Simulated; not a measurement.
Ionisation ladder of californium, from Cf46+ to Cf67+. Each ion is in the ground configuration listed by NIST, and IE = E(next ion) - E(this ion). Calculated with a radial shooting solver on a logarithmic mesh with Libxc functionals: scalar-relativistic Kohn-Sham, SCAN, spin-polarised, spherical densities, finite nucleus; open shells are filled with parallel spins first (spin-orbit coupling, left out, can overturn this in heavy ions); meta-GGA in the generalised Kohn-Sham scheme; Fermi nuclear charge, rms radius 5.84 fm (estimated from 0.836 A^(1/3) + 0.57 fm).

species,configuration,E (hartree),"IE, Delta-SCF (eV)",-e(HOMO) (eV),HOMO,<r> HOMO (bohr),"IE, NIST (eV)",kind,error (eV)
Cf46+,[Kr] 4d10 4f6,-31593.0529,2371.4,2332.9,4f up,0.280,2320,theory,+51.4
Cf47+,[Kr] 4d10 4f5,-31505.9073,2450.7,2411.9,4f up,0.278,2410,theory,+40.7
Cf48+,[Kr] 4d10 4f4,-31415.8471,2530.8,2491.6,4f up,0.275,2490,theory,+40.8
Cf49+,[Kr] 4d10 4f3,-31322.8434,2611.6,2572.1,4f up,0.273,2580,theory,+31.6
Cf50+,[Kr] 4d10 4f2,-31226.8683,2693.2,2653.4,4f up,0.271,2670,theory,+23.2
Cf51+,[Kr] 4d10 4f1,-31127.8952,2775.5,2735.4,4f up,0.269,2750,theory,+25.5
Cf52+,[Kr] 4d10,-31025.8987,3223.4,3188.1,4d,0.290,3186,theory,+37.4
Cf53+,[Kr] 4d9,-30907.4400,3299.9,3264.4,4d down,0.289,3261,theory,+38.9
Cf54+,[Kr] 4d8,-30786.1721,3376.5,3341.0,4d down,0.287,3340,theory,+36.5
Cf55+,[Kr] 4d7,-30662.0869,3453.3,3417.7,4d down,0.286,3424,theory,+29.3
Cf56+,[Kr] 4d6,-30535.1800,3530.1,3494.5,4d down,0.284,3503,theory,+27.1
Cf57+,[Kr] 4d5,-30405.4511,3634.5,3597.7,4d up,0.283,3581,theory,+53.5
Cf58+,[Kr] 4d4,-30271.8870,3714.1,3677.1,4d up,0.281,3747,theory,-32.9
Cf59+,[Kr] 4d3,-30135.3947,3793.9,3756.8,4d up,0.280,3828,theory,-34.1
Cf60+,[Kr] 4d2,-29995.9698,3873.9,3836.7,4d up,0.279,3915,theory,-41.1
Cf61+,[Kr] 4d1,-29853.6077,3953.7,3916.6,4d up,0.277,3998,theory,-44.3
Cf62+,[Kr],-29708.3137,4446.7,4411.6,4p,0.279,4329,theory,+117.7
Cf63+,[Ar] 3d10 4s2 4p5,-29544.8988,4524.4,4489.7,4p down,0.278,4407,theory,+117.4
Cf64+,[Ar] 3d10 4s2 4p4,-29378.6292,4600.2,4566.5,4p down,0.277,4494,theory,+106.2
Cf65+,[Ar] 3d10 4s2 4p3,-29209.5754,4707.2,4671.1,4p up,0.276,4570,theory,+137.2
Cf66+,[Ar] 3d10 4s2 4p2,-29036.5894,4786.2,4750.5,4p up,0.274,5100,theory,-313.8
Cf67+,[Ar] 3d10 4s2 4p1,-28860.7013,4863.2,4828.7,4p up,0.273,5190,theory,-326.8

Reference values: NIST Atomic Spectra Database (exp. = measured, semi-emp. = semi-empirical, theory = theoretical value adopted there). The ionisation energy per charge of the ion left behind rises most, in proportion, at Cf52+ ([Kr] 4d10), from 53.374 to 60.819 eV. Open shells are spherical and high-spin; term and fine-structure splittings are not resolved. Spin-orbit splitting is averaged out at the scalar-relativistic level.

Run times: 23 timed runs behind this needed 0.17 to 0.33 s of wall time each (median 0.19 s), on one thread (processor not recorded).
